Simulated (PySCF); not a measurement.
The aim was a calculation of pivalic acid (C$_{5}$H$_{10}$O$_{2}$), singlet, geometry from GFN2-xTB with R2SCAN/3-21G (PySCF).

PySCF was given this input:
```python
from pyscf import gto, scf, dft

mol = gto.M(
    atom='''
C    -0.87672670    0.24345342    1.51819403
C    -0.55370175    0.14503550    0.02301938
C    -1.51751436   -0.81736050   -0.66854879
C    -0.62795616    1.53304407   -0.62312062
C     0.86734031   -0.37620254   -0.12580056
O     1.77006440    0.42386387    0.46090879
O     1.18995166   -1.38384948   -0.69516848
H    -0.18253916    0.91720958    2.01363029
H    -1.88755873    0.62177436    1.65096005
H    -0.80942748   -0.73541171    1.98815157
H    -2.53869621   -0.45806602   -0.57080376
H    -1.44749951   -1.80722078   -0.22507995
H    -1.27334851   -0.90444702   -1.72410032
H     0.06775485    2.21469776   -0.14079788
H    -0.38309839    1.47461697   -1.68151429
H    -1.08113173    1.71209507   -0.57799889
H     2.66064960    0.05797695    0.34402125
''',
    basis='3-21g',
    verbose=4,
)

mf = dft.RKS(mol)
mf.xc = 'r2scan'
mf.kernel()
```

Output, abridged:

```
PySCF version 2.14.0

[INPUT] verbose = 4
[INPUT] num. atoms = 17
[INPUT] num. electrons = 56
[INPUT] charge = 0
[INPUT] spin (= nelec alpha-beta = 2S) = 0
[INPUT] symmetry False subgroup None
[INPUT] Mole.unit = angstrom
[INPUT] Symbol           X                Y                Z      unit          X                Y                Z       unit  Magmom
[...]
nuclear repulsion = 335.691939483417
number of shells = 55
number of NR pGTOs = 135
number of NR cGTOs = 83
basis = 3-21g
ecp = {}

******** <class 'pyscf.dft.rks.RKS'> ********
method = RKS
initial guess = minao
damping factor = 0
level_shift factor = 0
DIIS = <class 'pyscf.scf.diis.CDIIS'>
diis_start_cycle = 1
diis_space = 8
diis_damp = 0
SCF conv_tol = 1e-09
SCF conv_tol_grad = None
SCF max_cycles = 50
direct_scf = True
direct_scf_tol = 1e-13
XC library pyscf.dft.libxc version 7.1.2
    S. Lehtola, C. Steigemann, M. J. T. Oliveira, and M. A. L. Marques,  SoftwareX 7, 1–5 (2018)
XC functionals = r2scan
    J. W. Furness, A. D. Kaplan, J. Ning, J. P. Perdew, and J. Sun,  J. Phys. Chem. Lett. 11, 8208–8215 (2020)
    J. W. Furness, A. D. Kaplan, J. Ning, J. P. Perdew, and J. Sun,  J. Phys. Chem. Lett. 11, 9248–9248 (2020)
    J. W. Furness, A. D. Kaplan, J. Ning, J. P. Perdew, and J. Sun,  J. Phys. Chem. Lett. 11, 8208–8215 (2020)
    J. W. Furness, A. D. Kaplan, J. Ning, J. P. Perdew, and J. Sun,  J. Phys. Chem. Lett. 11, 9248–9248 (2020)
radial grids:
    Treutler-Ahlrichs [JCP 102, 346 (1995); DOI:10.1063/1.469408] (M4) radial grids

becke partition: Becke, JCP 88, 2547 (1988); DOI:10.1063/1.454033
pruning grids: <function nwchem_prune>
grids dens level: 3
symmetrized grids: False
atomic radii adjust function: <function treutler_atomic_radii_adjust>
small_rho_cutoff = 0
Set gradient conv threshold to 3.16228e-05
Initial guess from minao.
tot grids = 196840
init E= -344.981028423681
[...]
cycle= 1 E= -343.633626268268  delta_E= 1.35  |g|= 1.13  |ddm|= 4.11
[...]
cycle= 2 E= -343.093112041831  delta_E= 0.541  |g|= 1.97  |ddm|= 2.98
[...]
cycle= 3 E= -343.830282249087  delta_E= -0.737  |g|= 0.597  |ddm|= 2.27
[...]
cycle= 4 E= -343.903512040266  delta_E= -0.0732  |g|= 0.106  |ddm|= 0.614
[...]
cycle= 5 E= -343.905097878956  delta_E= -0.00159  |g|= 0.0507  |ddm|= 0.128
[...]
cycle= 6 E= -343.905661743529  delta_E= -0.000564  |g|= 0.0101  |ddm|= 0.061
[...]
cycle= 7 E= -343.905684230901  delta_E= -2.25e-05  |g|= 0.00266  |ddm|= 0.0138
[...]
cycle= 8 E= -343.905685867016  delta_E= -1.64e-06  |g|= 0.000302  |ddm|= 0.00369
[...]
cycle= 9 E= -343.90568588394  delta_E= -1.69e-08  |g|= 0.000149  |ddm|= 0.000576
[...]
cycle= 10 E= -343.90568588957  delta_E= -5.63e-09  |g|= 1.5e-05  |ddm|= 0.000231
[...]
cycle= 11 E= -343.905685889642  delta_E= -7.21e-11  |g|= 3.13e-06  |ddm|= 3.55e-05
[...]
Extra cycle  E= -343.905685889644  delta_E= -2.27e-12  |g|= 4.16e-06  |ddm|= 8.53e-06
converged SCF energy = -343.905685889644
```

Q: Find the mistake and give the fix.

A: Atom 16 was placed far too close to atom 4. The run ends without an error, but with the wrong result: -343.90569 Eh against -344.93097 Eh for the correct input (643.4 kcal/mol). Signs: nuclear repulsion 335.69 Eh in place of 330.89 Eh. Mend: move it back to a bonding distance.
```diff
-H    -1.08113173    1.71209507   -0.57799889
+H    -1.63501299    1.93093519   -0.52285011
```
